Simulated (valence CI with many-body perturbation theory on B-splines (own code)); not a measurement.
# Mc CIII: fill in the table

Method: relativistic CI+MBPT: three valence electrons over a frozen Dirac-Fock core [Ne], radial functions for each j: 11 s, 11 p, 9 d, 7 f, 5 g, 2 h, 1 i, with the one-electron correlation potential Σ1, the two-electron term Σ2, the three-electron term Σ3, Breit, model QED; selected CI, second order for the rest (own B-spline code, finite nucleus).

The last digits are not significant, and no measured levels were compared; by estimate large intervals hold to a few tenths of a per cent, small ones and those within an open d or f shell to about a per cent. The start configuration was taken from a lighter ion of the sequence.

```
                     Level  E (× 10³ cm⁻¹)
        (3s^2 3p1/2) J=1/2            0.00
        (3s 3p1/2^2) J=1/2          2661.2
        (3s^2 3p3/2) J=3/2               ?
(3s 3p1/2 3p3/2) J=3/2 [a]               ?
    (3s 3p1/2 3p3/2) J=5/2           30940
(3s 3p1/2 3p3/2) J=3/2 [b]           31164
    (3s 3p1/2 3p3/2) J=1/2           31372
        (3s^2 3d3/2) J=3/2               ?
(3s 3p1/2 3d3/2) J=3/2 [a]           33603
     (3p1/2^2 3p3/2) J=3/2               ?
    (3s 3p1/2 3d3/2) J=5/2           33907
    (3s 3p1/2 3d3/2) J=1/2               ?
(3s 3p1/2 3d3/2) J=3/2 [b]           34560
        (3s^2 3d5/2) J=5/2           36694
     (3p1/2^2 3d3/2) J=3/2           36833
(3s 3p1/2 3d5/2) J=5/2 [a]           38907
    (3s 3p1/2 3d5/2) J=7/2           39138
(3s 3p1/2 3d5/2) J=5/2 [b]           39299
    (3s 3p1/2 3d5/2) J=3/2           39330
     (3p1/2^2 3d5/2) J=5/2               ?
```

Levels are named by their leading jj configuration (3d3/2^4 stands for four electrons in 3d with j = 3/2), which in mixed levels can hold well under half, so a name can repeat and another be missing. Letters in brackets count levels of one name in rising energy.

(1) The levels stand in rising order. What does the calculation give for the missing energies?

## Answers

(1) (3s^2 3p3/2) J=3/2 28508; (3s 3p1/2 3p3/2) J=3/2 [a] 30674; (3s^2 3d3/2) J=3/2 31912; (3p1/2^2 3p3/2) J=3/2 33890; (3s 3p1/2 3d3/2) J=1/2 34361; (3p1/2^2 3d5/2) J=5/2 42083.

Timing: the calculation behind this took 91 s of wall time on one thread of Arm Neoverse V2. The host was shared with other jobs, which can slow a run.
